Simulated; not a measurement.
Problem. Species: Lv I. Configuration: [Rn] 5f14 6d10 7s2 7p3.5 6f0.5 (fractional occupations, a model configuration). Method: Dirac Kohn-Sham, PBE, spin-unpolarised, spherical densities, point nucleus; open shells fill j = l - 1/2 first; computed with a radial shooting solver on a logarithmic mesh with Libxc functionals.

Spin-orbit splittings of the eigenvalues, e(l+1/2) - e(l-1/2), with zeta = 2 splitting/(2l+1) and mean radii in bohr:

shell  occ.  splitting (eV)  zeta (eV)  <r> j=l-1/2  <r> j=l+1/2
2p        6           13450       8967      0.02852      0.04282
3p        6               ?          ?      0.09170       0.1172
3d       10           525.9      210.4      0.09967       0.1064
4p        6           945.5      630.3       0.2092       0.2553
4d       10           144.3      57.73       0.2463       0.2580
4f       14           42.95      12.27       0.2369       0.2424
5p        6           277.7      185.2       0.4264       0.5148
5d       10           37.72      15.09       0.5399       0.5649
5f       14           8.510      2.431       0.6350       0.6499
6p        6           63.42      42.28       0.8890        1.109
6d       10           5.524      2.210        1.365        1.459
7p      3.5           6.592      4.394        2.331        3.276

Estimate the 3p splitting.

Solution. 3278 eV (zeta = 2185 eV).

The run behind this took 0.63 s of wall time on one thread of Arm Neoverse V2. The host was shared, so the time is rough.
